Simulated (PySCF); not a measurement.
B(H)2(Cl)(NH3) (BClH5N), SMILES BCl.N (of its parts, which are bonded in the computed structure), neutral, multiplicity 1. Atoms are numbered in the order given.

```xyz
8

B      0.8141    -0.4313     0.0000
H      1.4325    -0.5810     1.0162
H      1.4325    -0.5810    -1.0162
Cl    -0.1563     1.1689     0.0000
N     -0.3494    -1.5824     0.0000
H     -0.9419    -1.4797    -0.8209
H      0.0522    -2.5173     0.0000
H     -0.9419    -1.4797     0.8209
```
Charge 0, spin multiplicity 1.

Coordinates come from a B3LYP-D3(BJ)/def2-TZVP optimisation.

Level of theory: PySCF with PBE0/pcSseg-2.

GIAO shieldings, no solvent; atoms alike by connectivity are averaged. δ = σ(ref) − σ: ¹¹B against BF3 (σ = 88.8 ppm); ¹H against TMS (σ = 31.54 ppm); ³⁵Cl against HCl (σ = 943.3 ppm); ¹⁵N against NH3 (σ = 263.3 ppm), references at their B3LYP-D3(BJ)/def2-TZVP geometries, non-relativistic (without spin–orbit terms, shifts of atoms bonded to Cl or Br come out too high).

Task: Estimate the chemical shifts. (The exact figures need the calculation; the answer reports its results.)

Result: 
| nucleus | atoms | count | δ (ppm) |
|---|---|---|---|
| ¹¹B | B1 | 1 | -20.0 |
| ¹H | H2, H3 | 2 | 3.26 |
| ¹H | H6, H7, H8 | 3 | 2.99 |
| ³⁵Cl | Cl4 | 1 | -22.8 |
| ¹⁵N | N5 | 1 | 51.7 |
